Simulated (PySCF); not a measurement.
Species: C₄H₈FNSi₂.
SMILES: `N#C[C@@H]1C[SiH2][SiH2][C@H]1F`

Computed, not measured: PySCF 2.14.0, density-fitted response routines, TDDFT wB97X-D/def2-SVPD, vertical, gas phase, core orbitals frozen in the response. Isolated species at its PBE0-D3(BJ)/def2-SVP geometry (one conformer only).

Computed singlets with f of 0.002 or more:

```csv
state,ν̃ (cm⁻¹),f
S1,52320,0.016
S2,54990,0.063
S3,60370,0.016
S4,61280,0.196
S5,61720,0.0076
S6,62640,0.023
```

Task: Give A, τ, |μ| and ∫σ dE for each state.

Result: For one non-degenerate pair of states in vacuum, A = 0.6670 f ν̃² s⁻¹ with ν̃ in cm⁻¹, τ = 1/A, |μ|² = 3f / (2ΔE) in atomic units, and the integrated cross-section is ∫σ dE = 109.76 f Mb·eV.

```csv
state,A (s⁻¹),τ,|μ| (D),∫σ dE (Mb·eV)
S1,2.8×10⁷,35 ns,0.80,1.7
S2,1.3×10⁸,7.8 ns,1.57,7
S3,4.0×10⁷,25 ns,0.76,1.8
S4,4.9×10⁸,2 ns,2.61,21
S5,1.9×10⁷,52 ns,0.51,0.83
S6,6.1×10⁷,16 ns,0.89,2.6
```

Leading configurations: S1 H→L (86%); S2 H→L+1 (80%); S3 H-3→L (31%); S4 H→L+2 (76%); S5 H-1→L (56%); S6 H-2→L (31%) (H = HOMO, L = LUMO).

The rates are for emission to S0 at the absorption energy, with no other channel.

Task: How much energy does a mole of photons resonant with S4 carry?

Result: 7.598 eV × 96.485 = 733 kJ/mol (175 kcal/mol).

Task: By what factor does the largest A in the list exceed the smallest?

Result: S4 has 25 times the rate of S5.

Task: Suppose S1 emitted 0.3 eV lower with the same transition dipole. How would A change?

Result: At fixed |μ|, A goes as the cube of the energy: (6.19/6.49)³ = 0.87, which makes τ about 41 ns.

Cost: about 70 s of CPU time on one thread; the machine was shared, so the figure is rough.
